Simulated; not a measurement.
Input (PBE0/STO-3G):

Input:
```yaml
crystal:
  periodic: [false, false, false]
  atoms:
    - {symbol: C, position_ang: [0.14388870, -0.07978109, 1.14411330]}
    - {symbol: Br, position_ang: [0.90124617, 1.39283035, -0.11631489]}
    - {symbol: Br, position_ang: [-0.92591281, -1.37915359, -0.07981882]}
basis:
  gaussian:
    orbitals: STO-3G
hamiltonian:
  xc: {name: PBE0}
total_charge: -1
magnetization: {spin_polarized: true, initial_magnetization: 1}
```

End of the output:

```
integrals: 0.01 GiB planned
425 factors; integrals over basis functions are off by at most 1.6e-5 eV
mean field: 0.23 GiB planned
mean field evaluation 1: about -139566.3178 eV, gradient 5.7e0 eV
mean field evaluation 2: about -139566.4403 eV, gradient 4.8e0 eV
mean field evaluation 4: about -139566.6496 eV, gradient 1.2e-1 eV
mean field evaluation 8: about -139566.6543 eV, gradient 1.4e-3 eV
mean field -139566.65429161 eV, -5128.9799435407 hartree, gradient 7.5e-5 eV, S^2 0.753309; 0 other end points of the search recorded, 0 dependent functions left out
reference -139566.65429967 eV, -5128.9799438367 hartree; 39, 38 occupied and 2, 3 virtual orbitals, 425 factors
Total energy: -139566.65429967 eV, -5128.9799438367 hartree
```
